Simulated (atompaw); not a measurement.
C (Z = 6) PAW (atompaw): all-electron and pseudo phase curves

```json
{
 "Element": "carbon (C)",
 "Generator": "atompaw 4.2.0.5",
 "Type": "PAW",
 "Functional": "PBE",
 "Relativity": "non-relativistic",
 "Frozen core": "[He]",
 "Valence charge": "4",
 "Reference configuration": "2s2 2p0 (charge +2)",
 "Partial waves": "2s (bound): rc 2.60 bohr; 2s channel at 0.95 Ry: rc 2.60 bohr; 2p (bound, empty): rc 2.60 bohr; 2p channel at 2.1 Ry: rc 2.60 bohr",
 "Local potential": "troulliermartins scheme with l = 2 at 0 Ry, radius 1.75 bohr",
 "Core correction": "smooth core density matched at 1.55 bohr",
 "Augmentation charge": "sinc compensation charge, radius 2.40 bohr; PAW radius 2.60 bohr; waves and projectors: custom polynom2 7 10 vanderbiltortho"
}
```

The phase is arctan(r·u′/u) with u = r·R(r), unwrapped; energies in Ry, scanned from -5 to 5 Ry. A pole is an energy at which the radial function vanishes at the test radius. The pseudo phase is shifted by a multiple of π to meet the all-electron one at the reference energy, and phase errors are pseudo minus all-electron; the curves can meet again beyond the range given. Levels narrower than the energy grid can be missing from the lists of poles.

Task: For each channel, where are the poles, and over which energies does the pseudopotential scatter like the atom?

Result:

```
channel  radius (bohr)  reference energy (Ry)  poles, all-electron  poles, pseudo  unbroken range about the reference energy with phases within 0.05 rad  phase error 1 Ry above the reference energy (rad)
      s           2.61                  -2.97          -2.77, 2.87    -2.77, 2.67                                                              below 3.3                                             -0.001
      p           2.61                  -2.33          -2.14, 2.61    -2.10, 2.66                                                           -2.4 to -1.9                                             +0.101
```

Phases in the p channel:

```csv
E (Ry),all-electron,pseudo
-5.00,1.359,1.390
-4.52,1.341,1.376
-4.04,1.314,1.356
-3.56,1.273,1.325
-3.08,1.187,1.258
-2.60,0.704,0.862
-2.12,-1.588,-1.559
-1.64,-1.794,-1.722
-1.16,-1.921,-1.799
-0.68,-2.108,-1.889
-0.20,-2.564,-2.058
0.28,-3.634,-2.613
0.76,-4.267,-3.985
1.24,-4.491,-4.449
1.72,-4.601,-4.596
2.20,-4.669,-4.668
2.68,-4.719,-4.714
3.16,-4.763,-4.747
3.64,-4.807,-4.774
4.12,-4.857,-4.799
4.60,-4.927,-4.824
```

Cost: the atompaw run behind this took 0.26 s (wall time) on one thread (processor not recorded).
